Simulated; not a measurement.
One change: `C[SiH2]C(=N)N` becomes `N=C(N)Br`.

PBE0-D4/def2-TZVP geometries, multiplicity 1. Each molecule was computed in one conformer, which needn't be the lowest.

Scalar relativity is left out up to krypton.

| property | `C[SiH2]C(=N)N` |
| --- | --- |
| HOMO–LUMO gap (B3LYP/def2-TZVPP) / eV | 6.77 |
| LUMO energy (B3LYP/def2-TZVPP) / eV | -0.07 |
| HOMO–LUMO gap (PBE/def2-TZVPP) / eV | 4.96 |
| size of the dipole moment (ωB97M-V/def2-TZVPP) / D | 2.63 |
| LUMO energy (PBE/def2-TZVPP) / eV | -0.81 |
| size of the dipole moment (PBE/def2-TZVPP) / D | 2.57 |

(1) What does the change do to each property? (An estimate is asked.)

Results:

(1) The program gave:
```json
{"property": "HOMO–LUMO gap (B3LYP/def2-TZVPP) / eV", "`N=C(N)Br`": "6.99", "shift": "0.22"}
{"property": "LUMO energy (B3LYP/def2-TZVPP) / eV", "`N=C(N)Br`": "-0.43", "shift": "-0.36"}
{"property": "HOMO–LUMO gap (PBE/def2-TZVPP) / eV", "`N=C(N)Br`": "5.25", "shift": "0.29"}
{"property": "size of the dipole moment (ωB97M-V/def2-TZVPP) / D", "`N=C(N)Br`": "3.89", "shift": "1.26"}
{"property": "LUMO energy (PBE/def2-TZVPP) / eV", "`N=C(N)Br`": "-1.10", "shift": "-0.29"}
{"property": "size of the dipole moment (PBE/def2-TZVPP) / D", "`N=C(N)Br`": "3.86", "shift": "1.29"}
```

With PBE0 the HOMO falls by 0.59 eV and the LUMO falls by 0.28 eV, so the gap widens by about 0.31 eV. PBE moves the HOMO by -0.58 eV and ωB97M-V by -0.56 eV. Dipoles are sizes alone; their direction can turn.

B3LYP here is the variant with VWN-RPA as its local correlation; programs differ in this.

Spin–orbit coupling is left out; it splits and shifts lone-pair levels of the heavy atoms by tenths of an eV.

Positive LUMOs are unbound, so they and the gaps depend on the basis.

Wall times of runs on species here (7 to 13 atoms): PBE0-D4/def2-TZVPP single point (2 runs), 1.7 to 3.1 s each; B97M-V/def2-TZVPP single point, 4.7 s; wB97M-V/def2-TZVPP single point (2 runs), 6 to 13 s each; PBE0-D4/def2-TZVP relaxation (2 runs), 15 to 44 s each; PBE0-D4/def2-TZVP vibrational analysis, 52 s. They ran on 4 threads of Arm Neoverse V1 (where recorded). Some hosts were shared with other jobs. The program was a development build.
